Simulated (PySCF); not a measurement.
**[Dy(CO)2]3+ at several levels of theory**

Computed with PySCF 2.14.0 (density fitting, no spin-orbit coupling) at the geometry relaxed with PBE0:

```xyz
5
[Dy(CO)2]3+ (singlet in the valence; each metal's 4f electrons, 9 of them, lie in its core potential, out of spins and levels)
Dy   -1.2285    0.0129    0.0000
C     0.2018   -0.0021    2.1493
O     0.8090   -0.0085    3.0800
C     0.2018   -0.0021   -2.1493
O     0.8090   -0.0085   -3.0800
```

| level | basis | state | HOMO (eV) | gap (eV) | charge on Dy1 (e) | population of f-type functions on Dy1 (polarisation alone where 4f lies in the core) | dipole about the centre of mass (D) | largest force component (eV/Å) |
| --- | --- | --- | --- | --- | --- | --- | --- | --- |
| PBE0 | Dy lcecp-1-SVP with ECP55, C def2-SVP, O def2-SVP | singlet | -27.89 | 7.81 | 2.39 | 0.01 | 1.43 | 0.01 |
| PBE0 | Dy lcecp-1-TZVP with ECP55, C def2-TZVP, O def2-TZVP | singlet | -27.74 | 7.77 | 2.42 | 0.01 | 1.36 | 0.55 |

In the lcecp rows the 4f levels are missing from HOMO and gap, and the state counts the valence alone.

Charges are Mulliken's, which hang on the basis. The relaxation used the grid (50, 194), these runs (75, 302) or, all-electron (x2c bases, spin-free X2C Hamiltonian), (99, 590).

**Question.** Order these levels, in the first row's basis, by the HOMO–LUMO gap they give here, smallest first.
A. B3LYP
B. BP86
C. TPSSh
D. CAM-B3LYP

**Answer.** B (5.19 eV), C (6.55 eV), A (7.20 eV), D (10.41 eV).

**Question.** And their other results?

**Answer.** 
```json
{"level": "B3LYP", "state": "singlet", "HOMO (eV)": "-27.59", "gap (eV)": "7.20", "charge on Dy1 (e)": "2.35", "population of f-type functions on Dy1 (polarisation alone where 4f lies in the core)": "0.01", "dipole about the centre of mass (D)": "1.38", "largest force component (eV/Å)": "0.35"}
{"level": "TPSSh", "state": "singlet", "HOMO (eV)": "-26.97", "gap (eV)": "6.55", "charge on Dy1 (e)": "2.39", "population of f-type functions on Dy1 (polarisation alone where 4f lies in the core)": "0.01", "dipole about the centre of mass (D)": "1.32", "largest force component (eV/Å)": "0.77"}
{"level": "CAM-B3LYP", "state": "singlet", "HOMO (eV)": "-29.38", "gap (eV)": "10.41", "charge on Dy1 (e)": "2.38", "population of f-type functions on Dy1 (polarisation alone where 4f lies in the core)": "0.01", "dipole about the centre of mass (D)": "1.57", "largest force component (eV/Å)": "0.27"}
{"level": "BP86", "state": "singlet", "HOMO (eV)": "-26.23", "gap (eV)": "5.19", "charge on Dy1 (e)": "2.31", "population of f-type functions on Dy1 (polarisation alone where 4f lies in the core)": "0.01", "dipole about the centre of mass (D)": "0.98", "largest force component (eV/Å)": "1.80"}
```

In the first row's basis the gap widens with exact exchange: 5.2 eV for BP86 (none); 6.5 to 7.8 eV for TPSSh, B3LYP, PBE0 (a fixed share); 10.4 eV for CAM-B3LYP (rising or full at long range).

No frequency check is given that shows the relaxed geometry to be a minimum, and it was reached by following one of several unstable modes of a saddle point. An lcecp potential fixes the number of 4f electrons, so in runs with it no electron can move into or out of that shell.

Cost: 6 timed runs behind this (inputs of 5 atoms) took 2.9 to 9.6 s of wall time each (median 4.2 s), on 2 threads of Arm Neoverse V1. The hosts were shared with other jobs.
